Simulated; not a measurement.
Results of a calculation; reference values are marked as such.
Correlation energies from several functionals, in hartree. Species: Xe [Xe]; Ge4+ [Ar] 3d10; Ce4+ [Xe]; Fr4+ [Hg] 6p3. Code: a radial shooting solver on a logarithmic mesh with Libxc functionals. Model: non-relativistic Kohn-Sham, exchange-only PBE, spin-polarised, spherical densities, point nucleus. Every spin shell is full or empty, so the densities are truly spherical. Functionals are evaluated on that one density, not self-consistently.

| functional | Xe | Ge4+ | Ce4+ | Fr4+ |
|---|---|---|---|---|
| PW92 | -5.1759 | -2.6707 | -5.4011 | -8.8823 |
| PZ | -5.1765 | -2.6669 | -5.4021 | -8.8894 |
| Wigner | -2.8805 | -1.5129 | -2.9143 | -4.4529 |
| Chachiyo | -5.1086 | -2.6330 | -5.3349 | -8.7886 |
| PBE | -2.9136 | -1.4072 | -3.0227 | -5.2228 |
| PBEsol | -3.2926 | -1.6068 | -3.4145 | -5.8427 |
| PW91 | -3.1443 | -1.5314 | -3.2696 | -5.6088 |
| revTPSS | -2.9513 | -1.4285 | -3.0567 | -5.2586 |
| SCAN | -2.9046 | -1.4002 | -3.0143 | -5.2505 |
| r2SCAN | -2.9232 | -1.4087 | -3.0341 | -5.2694 |
| Tao-Mo | -2.8153 | -1.3448 | -2.9273 | -5.1105 |

Cost: 4 timed runs behind this needed 0.22 to 0.44 s of wall time each, on one thread (processor not recorded).
